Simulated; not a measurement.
Reactions of `OC(F)[SiH2][SiH3]`.

Calculated with an electronic-structure code (gas phase, PBE0-D4/def2-TZVP geometries, no zero-point term in ΔE). CBS: MP2 limit from def2 TZ/QZ plus the TZ coupled-cluster correction, frozen cores. This one scheme is used for every species. DFT in def2-TZVPP. For Br, Ga, Ge outer-core shells are correlated without core-valence functions, which leaves a few kJ/mol of doubt a bond. Scalar relativity is left out up to krypton. Each species was taken in one conformer, which may not be the lowest. Close contacts that the SMILES don't draw, and that count in the energies: S···Al 2.50 Å in `[AlH2][O]CS[SiH3]`.

| reaction | ωB97M-V (kcal/mol) | PBE0-D4 (kcal/mol) | PBE-D4 (kcal/mol) | CCSD/CBS(def2) (kcal/mol) | CCSD(T)/CBS(def2) (kcal/mol) |
| --- | --- | --- | --- | --- | --- |
| `OC(F)[SiH2][SiH3]` + NH₃ → `N[SiH2]C(O)F` + SiH₄ | -15.0 | -11.0 | -10.3 | -13.5 | -13.3 |
| `OC(F)[SiH2][SiH3]` + `[OH][Ga]([F])[F]` → `[F][Ga]([F])[O][SiH3]` + `OC(F)[SiH3]` | -22.8 | -18.0 | -15.5 | -23.5 | -22.5 |
| `OC(F)[SiH2][SiH3]` → `O[SiH](F)C[SiH3]` | -100.4 | -94.6 | -90.1 | -103.2 | -102.3 |
| `OC(F)[SiH2][SiH3]` → `FC([SiH3])O[SiH3]` | -19.7 | -14.8 | -13.3 | -19.8 | -19.1 |
| `OC(F)[SiH2][SiH3]` + `C[SiH](N)O` → `C[SiH](N)O[SiH3]` + `OC(F)[SiH3]` | -25.5 | -20.9 | -18.8 | -25.8 | -24.9 |
| `OC(F)[SiH2][SiH3]` + HBr → `OC(F)[SiH2]Br` + SiH₄ | -23.4 | -20.3 | -18.9 | -23.2 | -22.7 |
| `OC(F)[SiH2][SiH3]` + `[AlH2][O]CS[SiH3]` → `[AlH2][O]C[SiH2][SiH3]` + `OC(F)S[SiH3]` | 2.2 | 3.6 | 3.8 | 1.7 | 2.5 |
| `OC(F)[SiH2][SiH3]` + `[NH2][GeH3]` → `[SiH3][SiH2][NH][GeH3]` + `OCF` | -18.7 | -18.7 | -16.9 | -20.3 | -19.9 |
| `OC(F)[SiH2][SiH3]` + `[SiH3]S` → `OC(F)S[SiH3]` + `[SiH3][SiH3]` | 2.0 | 1.3 | 0.9 | 2.8 | 2.1 |
| `OC(F)[SiH2][SiH3]` → `[CH]F` + `O[SiH2][SiH3]` | 59.8 | 66.9 | 66.7 | 57.5 | 58.7 |

Largest T1 diagnostic: 0.018, for `[CH]F`.

Wall times of runs on species here (2 to 14 atoms): PBE-D4/def2-TZVPP single point (23 runs), 0.55 to 4.1 s each on 2 to 4 threads, plus one NVIDIA H100 GPU for one of the runs; CCSD(T)/def2-TZVPP single point (23 runs), 0.89 s to 17 min each on 2 to 4 threads, plus one NVIDIA H100 GPU for 2 of the runs. They ran on various AMD EPYC and Arm Neoverse processors (where recorded). Some hosts and some GPUs were shared, so the times are rough. The program was a development build.
